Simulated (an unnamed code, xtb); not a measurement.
One start, two levels: S2Si3, start arrangement: trapezoid, atoms in the order S-Si-Si-Si-S.

```xyz
5

S      0.8690    -1.8040     1.3244
Si    -1.0641    -0.6301     1.0756
Si     0.7493    -0.1360    -0.2067
Si    -1.1838     1.0380    -0.4556
S      0.6297     1.5321    -1.7378
```
Charge 0, spin multiplicity 1.

With GFN2-xTB in xtb the first stationary point (saddle of order 2, 86i, 51i cm⁻¹; Cs) lies 32.5 kcal/mol below the start; after following the imaginary mode down by a further 26.4 kcal/mol, the atoms rearrange to a network that is three-dimensional, 5 bonds (1 S with 1 neighbour, 1 S with 2 neighbours, 2 Si with 2 neighbours, 1 Si with 3 neighbours); point group C1.

What does PBE-D3(BJ)/def2-TZVP, restricted as run in the unnamed code give from the same start?

A different structure: the first stationary point (minimum) lies 26.4 kcal/mol below the start; the network of the start is kept, and the end is planar, 7 bonds (2 S with 2 neighbours, 2 Si with 3 neighbours, 1 Si with 4 neighbours), SMILES S1[Si]2=[Si]3S[Si]123; point group C2v.
Bond lengths (Å): S1–Si2 2.543, S1–Si3 2.029, Si2–Si3 2.303, Si2–Si4 2.339, Si3–Si4 2.303, Si3–S5 2.029, Si4–S5 2.543; angles (°): Si2–S1–Si3 59.2, S1–Si2–Si3 49.2, S1–Si2–Si4 108.7, Si3–Si2–Si4 59.5, S1–Si3–Si2 71.6, S1–Si3–Si4 132.6, S1–Si3–S5 155.8, Si2–Si3–Si4 61.0, Si2–Si3–S5 132.6, Si4–Si3–S5 71.6, Si2–Si4–Si3 59.5, Si2–Si4–S5 108.7, Si3–Si4–S5 49.2, Si3–S5–Si4 59.2. The multiplicity was held at 1; other spin states were not compared, and one may lie lower.
GFN2-xTB: At the first point: The run left the plane of its flat start without a push: numerical noise or an electronic solution of lower symmetry broke it.
PBE-D3(BJ): Another start of this set ends 32.1 kcal/mol lower at this level (three-dimensional, each S bonded to all three Si; C2v). Bonds are judged by distance (1.2 times the sum of covalent radii, 1.32 for bridging hydrogen, 1.5 where pieces are held stiffly; atoms across a flat four-ring of two O, N, S or halogen bridges, and doubly bridged s-block atoms, are not joined).
